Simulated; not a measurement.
The numbers below are computed, except where a source is named.
Br4+, 31 electrons, occupied as [Ar] 3d10 4s2 4p1.

Code: a radial shooting solver on a logarithmic mesh with Libxc functionals. Model: Dirac Kohn-Sham, PBE, spin-unpolarised, spherical densities, point nucleus; open shells fill j = l - 1/2 first.

Energy parts (hartree):
total: -2602.37207
kinetic: 2668.79920
electron-nucleus: -6224.54237
Hartree: 1044.01280
exchange-correlation: -90.64169

Orbitals (lengths in bohr, moments of r in powers of bohr):
[
 {"orbital": "1s1/2", "occ.": "2", "eigenvalue (hartree)": "-491.2999", "<r^2>": "0.002461"},
 {"orbital": "2s1/2", "occ.": "2", "eigenvalue (hartree)": "-65.66512", "<r^2>": "0.04229"},
 {"orbital": "2p1/2", "occ.": "2", "eigenvalue (hartree)": "-59.33489", "<r^2>": "0.03251"},
 {"orbital": "2p3/2", "occ.": "4", "eigenvalue (hartree)": "-57.58852", "<r^2>": "0.03395"},
 {"orbital": "3s1/2", "occ.": "2", "eigenvalue (hartree)": "-10.72656", "<r^2>": "0.3489"},
 {"orbital": "3p1/2", "occ.": "2", "eigenvalue (hartree)": "-8.52369", "<r^2>": "0.3621"},
 {"orbital": "3p3/2", "occ.": "4", "eigenvalue (hartree)": "-8.27180", "<r^2>": "0.3756"},
 {"orbital": "3d3/2", "occ.": "4", "eigenvalue (hartree)": "-4.44930", "<r^2>": "0.4197"},
 {"orbital": "3d5/2", "occ.": "6", "eigenvalue (hartree)": "-4.40903", "<r^2>": "0.4252"},
 {"orbital": "4s1/2", "occ.": "2", "eigenvalue (hartree)": "-2.47096", "<r^2>": "2.559"},
 {"orbital": "4p1/2", "occ.": "1", "eigenvalue (hartree)": "-1.93946", "<r^2>": "3.188"},
 {"orbital": "4p3/2", "occ.": "0", "eigenvalue (hartree)": "-1.90938", "<r^2>": "3.277"},
 {"orbital": "4d3/2", "occ.": "0", "eigenvalue (hartree)": "-1.15397", "<r^2>": "5.711"},
 {"orbital": "4d5/2", "occ.": "0", "eigenvalue (hartree)": "-1.15059", "<r^2>": "5.747"},
 {"orbital": "5s1/2", "occ.": "0", "eigenvalue (hartree)": "-1.00934", "<r^2>": "11.42"}
]

The highest occupied level is 4p1/2 at -52.776 eV. For comparison, the ionisation energy in NIST's Atomic Spectra Database is 59.60 eV (measured). In exact Kohn-Sham theory the highest level is minus the ionisation energy, but local and semilocal functionals leave it too shallow, through self-interaction and a potential that decays too fast; potentials with the right tail come closer. Summed over all electrons, <r^2> = 15.75 bohr^2, which gives a Langevin (diamagnetic) susceptibility term of -12.5 x 10^-6 cm^3/mol.

Beside tabulated values, note that spin-unpolarised runs miss the spin-polarisation part of the exchange energy of open shells.

The run behind this took 0.13 s (wall time) on one thread (processor not recorded).
